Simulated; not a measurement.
Nudged elastic band run: FGaH₄Se

The input (input.yaml):

```yaml
crystal:
  periodic: [false, false, false]
  atoms:
    - { symbol: Ga, position_ang: [-0.767648, -0.994726, -0.163843] }
    - { symbol: F, position_ang: [0.681683, -1.729572, 0.515539] }
    - { symbol: H, position_ang: [-1.018449, -1.329328, -1.674156] }
    - { symbol: H, position_ang: [-1.80454, -0.489952, 0.899977] }
    - { symbol: H, position_ang: [1.890055, 0.892242, 0.169916] }
    - { symbol: Se, position_ang: [0.736177, 1.493061, -0.479547] }
    - { symbol: H, position_ang: [0.282721, 2.158175, 0.732014] }
basis:
  gaussian: { orbitals: def2-TZVP }
hamiltonian:
  xc: hf
neb:
  order_check: false
  images: 7
  f_tol: 0.05
  max_iterations: 60
  spring: 0.1
  final_atoms:
    - { symbol: Ga, position_ang: [-0.84014861, -0.35936531, -0.33328984] }
    - { symbol: F, position_ang: [1.28362052, -1.26515254, 0.52866438] }
    - { symbol: H, position_ang: [-0.88102376, -1.28368327, -1.59453249] }
    - { symbol: H, position_ang: [-1.64310704, -0.54117027, 0.9965859] }
    - { symbol: H, position_ang: [1.82397737, -0.54202034, 0.4275098] }
    - { symbol: Se, position_ang: [0.29059891, 1.71701292, -0.66462916] }
    - { symbol: H, position_ang: [-0.03391839, 2.27427882, 0.63959141] }
  initial_path:
    images:
      - { positions_ang: [[-0.767648, -0.994726, -0.163843], [0.681683, -1.729572, 0.515539], [-1.018449, -1.329328, -1.674156], [-1.80454, -0.489952, 0.899977], [1.890055, 0.892242, 0.169916], [0.736177, 1.493061, -0.479547], [0.282721, 2.158175, 0.732014]] }
      - { positions_ang: [[-0.76498878, -0.90749876, -0.21040931], [0.79006672, -1.5969394, 0.51026318], [-1.04025391, -1.35948409, -1.66110041], [-1.75247072, -0.49134569, 0.91116674], [1.76363381, 0.65995, 0.21385652], [0.76127664, 1.54087498, -0.48191072], [0.24273523, 2.15434296, 0.71803399]] }
      - { positions_ang: [[-0.76232955, -0.82027152, -0.25697561], [0.89845045, -1.4643068, 0.50498735], [-1.06205882, -1.38964019, -1.64804482], [-1.70040143, -0.49273938, 0.92235649], [1.63721263, 0.42765801, 0.25779704], [0.78637628, 1.58868896, -0.48427444], [0.20274946, 2.15051091, 0.70405399]] }
      - { positions_ang: [[-0.75967033, -0.73304427, -0.30354192], [1.00683417, -1.3316742, 0.49971153], [-1.08386373, -1.41979628, -1.63498923], [-1.64833215, -0.49413306, 0.93354623], [1.51079144, 0.19536601, 0.30173756], [0.81147592, 1.63650293, -0.48663815], [0.16276369, 2.14667887, 0.69007398]] }
      - { positions_ang: [[-0.75701111, -0.64581703, -0.35010822], [1.1152179, -1.1990416, 0.49443571], [-1.10566864, -1.44995237, -1.62193364], [-1.59626286, -0.49552675, 0.94473598], [1.38437025, -0.03692598, 0.34567808], [0.83657555, 1.68431691, -0.48900187], [0.12277792, 2.14284682, 0.67609398]] }
      - { positions_ang: [[-0.77779548, -0.5742041, -0.34590362], [1.15731855, -1.21556934, 0.50299287], [-1.04950742, -1.4083851, -1.61508335], [-1.60797391, -0.50693763, 0.95769846], [1.49427203, -0.16319957, 0.36613601], [0.70008139, 1.69249091, -0.53290869], [0.08360384, 2.17570482, 0.66696833]] }
      - { positions_ang: [[-0.79857986, -0.50259117, -0.34169903], [1.19941921, -1.23209707, 0.51155004], [-0.9933462, -1.36681782, -1.60823306], [-1.61968495, -0.51834851, 0.97066094], [1.60417381, -0.28947316, 0.38659394], [0.56358723, 1.70066491, -0.57681552], [0.04442976, 2.20856282, 0.65784269]] }
      - { positions_ang: [[-0.81936423, -0.43097824, -0.33749443], [1.24151987, -1.2486248, 0.52010721], [-0.93718498, -1.32525055, -1.60138278], [-1.63139599, -0.52975939, 0.98362342], [1.71407559, -0.41574675, 0.40705187], [0.42709307, 1.70883892, -0.62072234], [0.00525568, 2.24142082, 0.64871705]] }
      - { positions_ang: [[-0.84014861, -0.35936531, -0.33328984], [1.28362052, -1.26515254, 0.52866438], [-0.88102376, -1.28368327, -1.59453249], [-1.64310704, -0.54117027, 0.9965859], [1.82397737, -0.54202034, 0.4275098], [0.29059891, 1.71701292, -0.66462916], [-0.03391839, 2.27427882, 0.63959141]] }
```

Command:

```bash
$ dft run input.yaml --threads 4 --pin off --max-ram 5120MiB --backend cpu --events-out ev --progress --plain --runs-dir out
```

Output, in part (warnings, iteration lines, the closing report on the highest movable image, with atoms numbered from 0):

```
NEB end point (image 0): max|allowed force component| = 2.499e-2 eV/Å (the criterion of neb.relax_end_points is 1.000e-2)
NEB end point (image 8): max|allowed force component| = 1.401e-2 eV/Å (the criterion of neb.relax_end_points is 1.000e-2)
NEB iter   1: max|band force component| = 4.402e0 eV/Å  barrier→ = 1.3778 eV  barrier← = 1.3457 eV  Δτ_max = 0.2000 Å  (307 SCF iters)
NEB iter   2: max|band force component| = 2.204e0 eV/Å  barrier→ = 0.9255 eV  barrier← = 0.8934 eV  Δτ_max = 0.1739 Å  (249 SCF iters)
NEB iter   3: max|band force component| = 1.087e0 eV/Å  barrier→ = 0.8413 eV  barrier← = 0.8092 eV  Δτ_max = 0.1118 Å  (235 SCF iters)
NEB iter   4: max|band force component| = 5.219e-1 eV/Å  barrier→ = 0.8419 eV  barrier← = 0.8098 eV  Δτ_max = 0.0749 Å  (228 SCF iters)
NEB iter   5: max|band force component| = 4.891e-1 eV/Å  barrier→ = 0.8438 eV  barrier← = 0.8117 eV  CI = image 4  Δτ_max = 0.0453 Å  (220 SCF iters)
NEB iter   6: max|band force component| = 2.032e-1 eV/Å  barrier→ = 0.8266 eV  barrier← = 0.7944 eV  CI = image 4  Δτ_max = 0.0339 Å  (218 SCF iters)
NEB iter   7: max|band force component| = 1.249e-1 eV/Å  barrier→ = 0.8203 eV  barrier← = 0.7882 eV  CI = image 4  Δτ_max = 0.0171 Å  (218 SCF iters)
NEB iter   8: max|band force component| = 5.139e-2 eV/Å  barrier→ = 0.8187 eV  barrier← = 0.7866 eV  CI = image 4  Δτ_max = 0.0085 Å  (217 SCF iters)
NEB iter   9: max|band force component| = 1.518e-2 eV/Å  barrier→ = 0.8186 eV  barrier← = 0.7865 eV  CI = image 4  Δτ_max = 0.0000 Å  (597 SCF iters)
Total energy: -120407.90884554 eV, -4424.9090346617 hartree
Atom 0 at    -0.729699    -0.683810    -0.224222 Å, force    -0.000138    -0.001566     0.003882 eV/Å
Atom 1 at     1.005113    -1.104618     0.479691 Å, force     0.011875    -0.010803     0.006448 eV/Å
Atom 2 at    -0.879447    -1.365834    -1.618251 Å, force    -0.000446    -0.003908    -0.009262 eV/Å
Atom 3 at    -1.733416    -0.510423     0.956462 Å, force    -0.006974     0.003765     0.005160 eV/Å
Atom 4 at     1.285711     0.064294     0.174508 Å, force    -0.009922     0.003537    -0.005113 eV/Å
Atom 5 at     0.716064     1.492076    -0.515386 Å, force     0.005926     0.010294    -0.003017 eV/Å
Atom 6 at     0.335673     2.108213     0.747098 Å, force    -0.000321    -0.001318     0.001903 eV/Å
Dipole moment:    -0.158242     0.181634     0.039928 e Å
```

It converged. Another band between the same ends (7 images) ends at a top of the same energy, where a vibrational analysis finds 1 clearly imaginary mode. The orbitals stay closed-shell, which can raise the energy where a bond breaks towards radicals; this wasn't checked here.

Final band (atoms are numbered from 1 in the order of the input):

```
image  path coordinate (Å)  energy (kJ/mol)  Ga1–F2 (Å)  H5–Se6 (Å)  Ga1–Se6 (Å)
    0                 0.00              0.0        1.76        1.45         2.92
    1                 0.35              2.5        1.77        1.45         2.90
    2                 0.69             12.9        1.78        1.46         2.86
    3                 1.02             40.5        1.82        1.50         2.74
    4                 1.36             79.0        1.92        1.68         2.63
    5                 1.68             37.1        2.08        2.02         2.53
    6                 1.99             12.0        2.26        2.34         2.44
    7                 2.31              4.5        2.40        2.65         2.40
    8                 2.62              3.1        2.46        2.94         2.39
```

Time of the run: 3 min on 4 threads of Arm Neoverse N1 (shared host), peak memory 0.44 GiB.
